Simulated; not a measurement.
Reactions of C7H16, SMILES `CCC(C)(C)CC`.

Program: an electronic-structure code. Geometries: PBE0-D4/def2-TZVP. ΔE: electronic, gas phase. CBS: MP2 limit from def2 TZ/QZ plus the TZ coupled-cluster correction, frozen cores. This one scheme is used for every species. DFT in def2-TZVPP. Triplets are unrestricted, without spin–orbit coupling. Elements past krypton have def2 core potentials. For Ga, In, Se, V outer-core shells are correlated without core-valence functions, which leaves a few kJ/mol of doubt a bond. Scalar relativity is left out up to krypton. Each species was taken in one conformer, which may not be the lowest.

```json
{"reaction": "`CCC(C)(C)CC` + `[OH][GaH][SeH]` → `C[O][GaH][SeH]` + `CCC(C)(C)C`", "PBE-D4 (kcal/mol)": "12.4", "ωB97X-V (kcal/mol)": "12.5", "CCSD(T)/CBS(def2) (kcal/mol)": "13.9"}
{"reaction": "`CCC(C)(C)CC` + `[OH][In]([F])[F]` → `CC[O][In]([F])[F]` + `CCC(C)C`", "PBE-D4 (kcal/mol)": "9.0", "ωB97X-V (kcal/mol)": "10.2", "CCSD(T)/CBS(def2) (kcal/mol)": "11.5"}
{"reaction": "`CCC(C)(C)CC` + `C1CCCCC1` → `CCC1CCCCC1` + `CCC(C)C`", "PBE-D4 (kcal/mol)": "-7.3", "ωB97X-V (kcal/mol)": "-6.9", "CCSD(T)/CBS(def2) (kcal/mol)": "-6.6"}
{"reaction": "`CCC(C)(C)CC` + `CB(O)O` → `COB(C)O` + `CCC(C)(C)C`", "PBE-D4 (kcal/mol)": "8.7", "ωB97X-V (kcal/mol)": "8.3", "CCSD(T)/CBS(def2) (kcal/mol)": "9.9"}
{"reaction": "`CCC(C)(C)CC` → `CCC(C)(C)C` + `[CH2]` (triplet)", "PBE-D4 (kcal/mol)": "104.3", "ωB97X-V (kcal/mol)": "105.7", "CCSD(T)/CBS(def2) (kcal/mol)": "103.4"}
{"reaction": "`CCC(C)(C)CC` + H₂O → `CCC(C)(C)O` + `CC`", "PBE-D4 (kcal/mol)": "4.4", "ωB97X-V (kcal/mol)": "4.1", "CCSD(T)/CBS(def2) (kcal/mol)": "7.1"}
{"reaction": "`CCC(C)(C)CC` + `[OH][InH][Cl]` → `CC[O][InH][Cl]` + `CCC(C)C`", "PBE-D4 (kcal/mol)": "9.6", "ωB97X-V (kcal/mol)": "10.4", "CCSD(T)/CBS(def2) (kcal/mol)": "11.9"}
{"reaction": "`CCC(C)(C)CC` + `[NH]=[V]([F])([F])[F]` → `C[N]=[V]([F])([F])[F]` + `CCC(C)CC`", "PBE-D4 (kcal/mol)": "-2.9", "ωB97X-V (kcal/mol)": "-0.9", "CCSD(T)/CBS(def2) (kcal/mol)": "-0.8"}
{"reaction": "`CCC(C)(C)CC` + `O[SiH2]CS` → `CO[SiH2]CS` + `CCC(C)(C)C`", "PBE-D4 (kcal/mol)": "12.2", "ωB97X-V (kcal/mol)": "11.7", "CCSD(T)/CBS(def2) (kcal/mol)": "13.4"}
{"reaction": "`CCC(C)(C)CC` + H₂ → `CCC(C)C` + `CC`", "PBE-D4 (kcal/mol)": "-14.2", "ωB97X-V (kcal/mol)": "-14.1", "CCSD(T)/CBS(def2) (kcal/mol)": "-12.8"}
```

Largest T1 diagnostic: 0.029, for `[NH]=[V]([F])([F])[F]`, so its coupled-cluster energy is less sure.

Wall times of runs on species here (2 to 24 atoms): PBE-D4/def2-TZVPP single point (23 runs), 0.1 to 20 s each on 2 to 8 threads, plus one NVIDIA H100 GPU for 7 of the runs; wB97X-V/def2-TZVPP single point (23 runs), 0.15 to 22 s each on 2 to 8 threads, plus one NVIDIA H100 GPU for 7 of the runs; PBE0-D4/def2-TZVP relaxation (23 runs), 0.15 to 83 s each on 2 to 8 threads, plus one NVIDIA H100 GPU for 7 of the runs; PBE0-D4/def2-TZVP vibrational analysis (16 runs), 0.15 s to 3.6 min each on 2 to 8 threads. They ran on various AMD EPYC, Arm Neoverse and Intel Xeon processors (where recorded). Some hosts and some GPUs were shared, so the times are rough. The program was a development build.
